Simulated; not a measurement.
Reactions of `OB[NH][AlH2]`.

Gas-phase electronic energies from the program, PBE0-D4/def2-TZVP geometries. CCSD(T)/CBS adds triple-zeta CCSD(T) − MP2 to the extrapolated MP2 energy (def2 sets, frozen cores). This one scheme is used for every species. DFT in def2-TZVPP. def2 core potentials past Kr. For Ga, Sn outer-core shells are correlated without core-valence functions, which leaves a few kJ/mol of doubt a bond. Scalar relativity is left out up to krypton. One conformer a species, not always the lowest. Close contacts that the SMILES don't draw, and that count in the energies: Ga···O 2.21 Å in `OB[NH][GaH2]`.

```json
{"reaction": "`OB[NH][AlH2]` + `N[SiH3]` → `OBN[SiH3]` + `[NH2][AlH2]`", "ωB97X-V (kcal/mol)": "-4.0", "HF/CBS(def2) (kcal/mol)": "-4.1", "PBE0-D4 (kcal/mol)": "-3.7", "r2SCAN-D4 (kcal/mol)": "-4.0"}
{"reaction": "`OB[NH][AlH2]` + `B[SiH2]OC` → `CO[SiH2][BH][AlH2]` + `NBO`", "ωB97X-V (kcal/mol)": "23.8", "HF/CBS(def2) (kcal/mol)": "26.9", "PBE0-D4 (kcal/mol)": "21.0", "r2SCAN-D4 (kcal/mol)": "23.0"}
{"reaction": "`OB[NH][AlH2]` + `O[SiH](O)[SiH3]` → `O[SiH]([SiH3])[O][AlH2]` + `NBO`", "ωB97X-V (kcal/mol)": "-18.5", "HF/CBS(def2) (kcal/mol)": "-22.0", "PBE0-D4 (kcal/mol)": "-17.7", "r2SCAN-D4 (kcal/mol)": "-18.2"}
{"reaction": "`OB[NH][AlH2]` + `[NH2][GaH2]` → `OB[NH][GaH2]` + `[NH2][AlH2]`", "ωB97X-V (kcal/mol)": "0.4", "HF/CBS(def2) (kcal/mol)": "1.1", "PBE0-D4 (kcal/mol)": "0.9", "r2SCAN-D4 (kcal/mol)": "0.6"}
{"reaction": "`OB[NH][AlH2]` + H₂ → `B[NH][AlH2]` + H₂O", "ωB97X-V (kcal/mol)": "24.0", "HF/CBS(def2) (kcal/mol)": "21.3", "PBE0-D4 (kcal/mol)": "24.0", "r2SCAN-D4 (kcal/mol)": "26.1"}
{"reaction": "`OB[NH][AlH2]` + H₂ → `BO` + `[NH2][AlH2]`", "ωB97X-V (kcal/mol)": "19.6", "HF/CBS(def2) (kcal/mol)": "16.1", "PBE0-D4 (kcal/mol)": "20.6", "r2SCAN-D4 (kcal/mol)": "21.7"}
{"reaction": "`OB[NH][AlH2]` + `[OH][SnH3]` → `OB[O][SnH3]` + `[NH2][AlH2]`", "ωB97X-V (kcal/mol)": "-12.3", "HF/CBS(def2) (kcal/mol)": "-13.7", "PBE0-D4 (kcal/mol)": "-11.3", "r2SCAN-D4 (kcal/mol)": "-12.4"}
```

Q: Give the CCSD(T)/CBS values in the same order. (Best estimate.)

A: Computed: -4.1, 24.4, -18.3, 0.7, 23.3, 20.3, -12.4 kcal/mol.

Largest T1 diagnostic: 0.014, for `OB[O][SnH3]`.

Wall times of runs on species here (2 to 13 atoms): PBE0-D4/def2-TZVPP single point (17 runs), 0.05 to 4.4 s each on 2 to 4 threads; wB97X-V/def2-TZVPP single point (17 runs), 0.15 to 11 s each on 2 to 4 threads; PBE0-D4/def2-TZVP relaxation (17 runs), 0.15 to 68 s each on 2 to 4 threads, plus one NVIDIA H100 GPU for one of the runs; PBE0-D4/def2-TZVP vibrational analysis (15 runs), 0.15 s to 3.4 min each on 2 to 4 threads, plus one NVIDIA H100 GPU for one of the runs. They ran on various AMD EPYC, Arm Neoverse and Intel Xeon processors (where recorded). Some hosts and some GPUs were shared with other jobs. The program was a development build.
